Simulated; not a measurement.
Reactions of `[OH][Zr]([OH])([Cl])[Cl]`.

Isolated molecules relaxed with PBE0-D4/def2-TZVP; ΔE leaves out vibrations. CCSD(T)/CBS is the MP2 limit (def2-TZVPP, def2-QZVPP) plus CCSD(T) − MP2 in def2-TZVPP, frozen cores. This one scheme is used for every species. DFT in def2-TZVPP. def2 core potentials past Kr. For Br, Ga, Ge, I, In, W, Zr outer-core shells are correlated without core-valence functions, which leaves a few kJ/mol of doubt a bond. Scalar relativity is left out up to krypton. One conformer a species, not always the lowest.

```tsv
reaction	PBE0-D4 (kJ/mol)	HF/CBS(def2) (kJ/mol)	ωB97M-V (kJ/mol)	B2PLYP (kJ/mol)
`[OH][Zr]([OH])([Cl])[Cl]` + `N[Si]N` → `[NH2][Zr]([OH])([Cl])[Cl]` + `N[Si]O`	31	35	31	30
`[OH][Zr]([OH])([Cl])[Cl]` + `C#[C][AlH][NH2]` → `C#[C][Zr]([OH])([OH])[Cl]` + `[NH2][AlH][Cl]`	32	32	31	32
`[OH][Zr]([OH])([Cl])[Cl]` + `CC(C)[O][Ge][Cl]` → `CC(C)[O][Zr]([OH])([OH])[Cl]` + `[Cl][Ge][Cl]`	-8	-12	-6	-8
`[OH][Zr]([OH])([Cl])[Cl]` + `[OH][Zr]([OH])([c]1ccccc1)[c]1ccccc1` → 2 `[OH][Zr]([OH])([Cl])[c]1ccccc1`	-10	-10	-10	-11
`[OH][Zr]([OH])([Cl])[Cl]` + `[NH2][Al]([NH2])[SH]` → `[OH][Zr]([OH])([SH])[Cl]` + `[NH2][Al]([NH2])[Cl]`	12	14	11	10
`[OH][Zr]([OH])([Cl])[Cl]` + HBr → `[OH][Zr]([OH])([Cl])[Br]` + HCl	-2	-1	0	-1
`[OH][Zr]([OH])([Cl])[Cl]` + `[NH2][InH][OH]` → `[NH2][Zr]([OH])([Cl])[Cl]` + `[OH][InH][OH]`	42	49	44	42
`[OH][Zr]([OH])([Cl])[Cl]` + `ClB(Br)Br` → `[OH][Zr]([OH])([Cl])[Br]` + `ClB(Cl)Br`	-12	-16	-12	-13
`[OH][Zr]([OH])([Cl])[Cl]` + `[OH][W]([OH])([OH])([OH])([OH])[F]` → `[OH][Zr]([OH])([OH])[Cl]` + `[OH][W]([OH])([OH])([OH])([F])[Cl]`	15	24	16	15
`[OH][Zr]([OH])([Cl])[Cl]` + `[Cl][Ga]([Cl])[I]` → `[OH][Zr]([Cl])([Cl])[I]` + `[OH][Ga]([Cl])[Cl]`	56	59	59	51
```

Q: Give the CCSD(T)/CBS values in the same order. (Estimate.)

A: the program gave: 30, 31, -7, -10, 10, -4, 43, -11, 15, 51 kJ/mol.

Largest T1 diagnostic: 0.022, for `[OH][W]([OH])([OH])([OH])([OH])[F]`.

Wall-clock times of runs on species here (2 to 27 atoms): PBE0-D4/def2-TZVPP single point (28 runs), 0.2 to 18 s each on 2 to 10 threads, plus one NVIDIA H100 GPU for 6 of the runs; PBE0-D4/def2-TZVP vibrational analysis (22 runs), 1.5 s to 3.5 min each on 2 to 4 threads, plus one NVIDIA H100 GPU for 3 of the runs. They ran on various AMD EPYC, Arm Neoverse and Intel Xeon processors (where recorded). Some hosts and some GPUs were shared, so the times are rough. The program was a development build.
